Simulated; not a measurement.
Program: an electronic-structure code.

Input file:

```yaml
crystal:
  periodic: [false, false, false]
  atoms:
    - { symbol: Ga, position_ang: [-0.055679, 0.355656, 0.092584] }
    - { symbol: H, position_ang: [-0.12574, 0.804584, 1.606402] }
    - { symbol: H, position_ang: [1.362014, 0.215228, -0.589453] }
    - { symbol: C, position_ang: [-1.725606, 0.081161, -0.947363] }
    - { symbol: H, position_ang: [-2.508407, -0.380275, -0.342507] }
    - { symbol: H, position_ang: [-2.106459, 1.055095, -1.273231] }
    - { symbol: H, position_ang: [-1.564448, -0.523752, -1.840449] }
    - { symbol: P, position_ang: [0.315263, -3.284459, 1.178643] }
    - { symbol: H, position_ang: [-0.466381, -3.162767, -0.003981] }
    - { symbol: H, position_ang: [1.481166, -2.733895, 0.578217] }
    - { symbol: H, position_ang: [-0.118123, -2.035774, 1.713837] }
basis:
  gaussian: { orbitals: def2-mTZVP }
hamiltonian:
  xc: b3lyp
neb:
  order_check: false
  images: 5
  f_tol: 0.05
  max_iterations: 8
  final_atoms:
    - { symbol: Ga, position_ang: [-0.055679, 0.355656, 0.092584] }
    - { symbol: H, position_ang: [-0.12574, 0.804584, 1.606402] }
    - { symbol: H, position_ang: [1.362014, 0.215228, -0.589453] }
    - { symbol: C, position_ang: [-1.725606, 0.081161, -0.947363] }
    - { symbol: H, position_ang: [-2.508407, -0.380275, -0.342507] }
    - { symbol: H, position_ang: [-2.106459, 1.055095, -1.273231] }
    - { symbol: H, position_ang: [-1.564448, -0.523752, -1.840449] }
    - { symbol: P, position_ang: [0.315263, -3.284459, 1.178643] }
    - { symbol: H, position_ang: [-0.466381, -3.162767, -0.003981] }
    - { symbol: H, position_ang: [1.481166, -2.733895, 0.578217] }
    - { symbol: H, position_ang: [-0.118123, -2.035774, 1.713837] }
  initial_path: idpp
```

Launched with:

```bash
$ dft run input.yaml --threads 2 --pin off --max-ram 3072MiB --backend cpu --events-out ev --progress --plain --runs-dir out
```

Q: What happens when this is run?

A: The program refused the input.

```
Error: invalid value for `neb.final_atoms`: is identical to crystal.atoms — the two endpoints must differ for a path to exist
```

Run time: the B3LYP/def2-mTZVP path search behind this (11 atoms in its input) lasted 0.02 s of wall time on 2 threads of Intel Xeon Platinum 8488C (Sapphire Rapids). The host was shared with other jobs. The program was a development build.
